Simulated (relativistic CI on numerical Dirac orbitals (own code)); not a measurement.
**Energy levels of Bh5+**

Method of calculation: Dirac-Coulomb-Breit CI, KLI orbitals optimised for each configuration, model QED, valence Slater integrals scaled by 0.85, P86 correlation energy added to each configuration (own radial code, finite nucleus).

Configuration list (outside the closed core [Xe] 4f14 5d10 6s2): 5f14 6p6 6d2, 5f14 6p6 6d 7s, 5f14 6p6 7s2, 5f14 6p6 6d 7p, 5f14 6p6 6d 6f, 5f14 6p6 7s 7p, 5f14 6p6 6f2, 5f14 6p6 6d 6g, 5f14 6p6 6d 8s, 5f14 6p6 6d 7d, 5f14 6p5 6d3, 5f14 6p6 6d 8p, 5f14 6p6 6f 7s, 5f14 6p6 7p2, 5f14 6p6 5g2, 5f13 6p6 6d3. Levels of other configurations are missing.

```tsv
No.	Configuration	Term	J	E (cm⁻¹)	%	Next component (%)	jj configuration (%)
41	5f14 6p6 6d 6f	3P°	2	254086.1	43	28 3D°	6d3/2 6f7/2 (91)
42	5f14 6p6 6d 8s	3D	2	254433.4	42	22 5f14 6p6 6d 7d 3D	6d3/2 8s (62)
43	5f14 6p6 6d 8s	3D	1	254892.7	92	5 5f14 6p6 6d 7d 1P	6d3/2 8s (92)
44	5f14 6p6 6d 7d	3F	3	255987.7	34	27 1F	6d3/2 7d5/2 (96)
45	5f14 6p6 6d 6f	3D°	1	256671.1	58	22 3P°	6d3/2 6f5/2 (85)
46	5f14 6p6 6d 7d	3D	2	257883.3	48	18 5f14 6p6 6d 8s 3D	6d3/2 7d5/2 (64)
47	5f14 6p6 6d 7d	3G	4	258533.6	72	19 1G	6d3/2 7d5/2 (94)
48	5f14 6p6 6d 7d	3P	1	258842.5	36	35 3S	6d3/2 7d5/2 (92)
49	5f14 6p6 6d 6f	1G°	4	263209.7	46	37 3F°	6d5/2 6f7/2 (76)
50	5f14 6p6 6d 6f	3H°	6	264742.8	100		6d5/2 6f7/2 (100)
51	5f14 6p6 6d 7d	3P	0	264951.9	58	22 5f14 6p6 7p2 3P	6d3/2 7d3/2 (68)
52	5f14 6p6 6d 6f	3G°	4	265510.1	56	34 3F°	6d5/2 6f5/2 (73)
53	5f14 6p6 6d 6f	1D°	2	266069.5	42	28 3F°	6d5/2 6f5/2 (58)
54	5f14 6p6 6d 6f	3F°	3	266728.2	34	30 3D°	6d5/2 6f5/2 (89)
55	5f14 6p6 6d 6f	3G°	5	268042.2	77	16 3H°	6d5/2 6f7/2 (58)
56	5f14 6p6 6d 7d	3F	3	269079.0	65	17 1F	6d5/2 7d3/2 (95)
57	5f14 6p6 6d 7d	3D	2	270169.0	25	23 1D	6d5/2 7d3/2 (78)
58	5f14 6p6 6d 8s	3D	3	271333.3	39	35 5f14 6p6 6d 7d 3D	6d5/2 7d5/2 (61)
59	5f14 6p6 6d 6f	3P°	2	271827.0	48	39 3D°	6d5/2 6f7/2 (59)
60	5f14 6p6 6d 6f	1F°	3	272184.8	49	39 3D°	6d5/2 6f7/2 (91)
61	5f14 6p6 6d 6f	3P°	1	272185.8	66	29 3D°	6d5/2 6f5/2 (93)
62	5f14 6p6 6d 7d	3P	1	272329.1	51	22 1P	6d5/2 7d3/2 (81)
63	5f14 6p6 6d 7d	3F	4	272338.1	43	31 1G	6d5/2 7d3/2 (85)
64	5f14 6p6 6d 6f	3P°	0	272783.3	96	2 5f14 6p5 6d3 3P°	6d5/2 6f5/2 (96)
65	5f14 6p6 6d 8s	3D	3	274432.4	59	32 5f14 6p6 6d 7d 3D	6d5/2 8s (59)
66	5f14 6p6 6d 7d	3G	5	274435.2	100		6d5/2 7d5/2 (100)
67	5f14 6p6 6d 8s	1D	2	274602.7	49	29 3D	6d5/2 8s (78)
68	5f14 6p6 6d 7d	3S	1	275819.7	53	35 1P	6d5/2 7d5/2 (85)
69	5f14 6p6 6d 6f	1H°	5	278269.6	80	8 3G°	6d5/2 6f5/2 (51)
70	5f14 6p6 6d 7d	1G	4	278548.0	49	49 3F	6d5/2 7d5/2 (89)
71	5f14 6p6 6d 7d	3P	2	280213.0	45	42 1D	6d5/2 7d5/2 (91)
72	5f14 6p6 6d 6f	1P°	1	281320.3	44	17 5f14 6p6 6d 8p 1P°	6d5/2 6f7/2 (55)
73	5f13 6p6 6d3	3G°	4	282640.4	25	22 5G°	5f7/2^7 6d3/2^3 (89)
74	5f14 6p6 6d 8p	3F°	2	283441.7	71	21 1D°	6d3/2 8p1/2 (97)
75	5f13 6p6 6d3	5F°	3	284252.8	20	16 3F°	5f7/2^7 6d3/2^3 (81)
76	5f14 6p6 6d 7d	1S	0	285747.2	74	23 3P	6d5/2 7d5/2 (94)
77	5f14 6p6 6d 8p	3D°	1	286836.3	44	29 5f14 6p6 6d 6f 1P°	6d3/2 8p1/2 (56)
78	5f13 6p6 6d3	5P°	2	287226.6	19	12 5D°	5f7/2^7 6d3/2^3 (56)
79	5f13 6p6 6d3	3I°	5	289765.7	21	19 3H°	5f7/2^7 6d3/2^3 (76)
80	5f14 6p5 6d3	5F°	2	289861.6	26	22 5D°	6p3/2^3 6d3/2^3 (58)
81	5f14 6p5 6d3	5D°	1	291509.9	42	23 5F°	6p3/2^3 6d3/2^3 (69)
82	5f14 6p6 7p2	3P	1	292326.7	93	6 5f14 6p6 6d 7d 3P	7p1/2 7p3/2 (93)
83	5f13 6p6 6d3	5G°	5	295112.4	44	18 3G°	5f7/2^7 6d3/2^2 6d5/2 (80)
84	5f14 6p5 6d3	5D°	0	295179.9	83	16 3P°	6p3/2^3 6d3/2^3 (67)
85	5f14 6p5 6d3	5F°	3	295367.9	28	22 5D°	6p3/2^3 6d3/2^2 6d5/2 (61)
```

Energies count from the lowest computed level; ° marks odd parity. Filled j subshells are mostly left out of the jj labels.

The mean weight of the leading LS term, summed over parents, in these 45 levels is 53 %, and that of the leading jj configuration (from the same eigenvectors) 78 %, so jj coupling describes them better and the LS labels are nominal.

At this charge configurations can still be misplaced by up to about 7 % of their energy. Levels and lines within the n = 5 or 6 shells can be off by up to 10 % or somewhat more, and those that change n by about 2 %, since core polarisation is missing.

LS names give the leading component of a level, which can be under half, so a name can repeat, a term be missing and a line seem to break the LS rules.

The run behind this needed 2.1 s of wall time on one thread (processor not recorded).
